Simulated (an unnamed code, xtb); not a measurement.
One start, two levels: CH6F2Si2 (intended: SMILES F[SiH](F)C[SiH3]), torsions set: F1-Si2-C4-Si5 = 60 deg, Si2-C4-Si5-H9 = -60 deg.

```xyz
11

F     -1.4131    -0.0280    -1.9216
Si    -1.4333     0.4562    -0.3062
F     -2.9543     0.1507     0.3557
C     -0.1291    -0.4799     0.6499
Si     1.5597    -0.1348    -0.0700
H     -1.1494     1.8965    -0.2270
H     -0.3389    -1.5676     0.5907
H     -0.1491    -0.1582     1.7114
H      1.5860    -0.5639    -1.4759
H      1.8425     1.3063     0.0064
H      2.5788    -0.8773     0.6867
```
Charge 0, spin multiplicity 1.

With GFN2-xTB in xtb the first stationary point (minimum) lies 7.68 kcal/mol below the start; the intended bonds are there; point group C1.

Question: What does PBE0/def2-TZVP, restricted as run in the unnamed code give from the same start?

Answer: The same connectivity: the first stationary point (minimum) lies 8.46 kcal/mol below the start; the intended bonds are there; point group C1.
Distances (Å): F1–Si2 1.591, Si2–F3 1.591, Si2–C4 1.839, Si2–H6 1.476, C4–Si5 1.880, C4–H7 1.096, C4–H8 1.096, Si5–H9 1.484, Si5–H10 1.487, Si5–H11 1.486; angles (°): F1–Si2–F3 106.5, F1–Si2–C4 109.8, F1–Si2–H6 108.0, F3–Si2–C4 110.3, F3–Si2–H6 107.6, C4–Si2–H6 114.3, Si2–C4–Si5 115.9, Si2–C4–H7 108.8, Si2–C4–H8 107.7, Si5–C4–H7 108.7, Si5–C4–H8 108.4, H7–C4–H8 107.0, C4–Si5–H9 110.3, C4–Si5–H10 110.0 (the first ones only).  Bonds are judged by distance (1.2 times the sum of covalent radii, 1.32 for bridging hydrogen, 1.5 where pieces are held stiffly; atoms across a flat four-ring of two O, N, S or halogen bridges, and doubly bridged s-block atoms, are not joined).
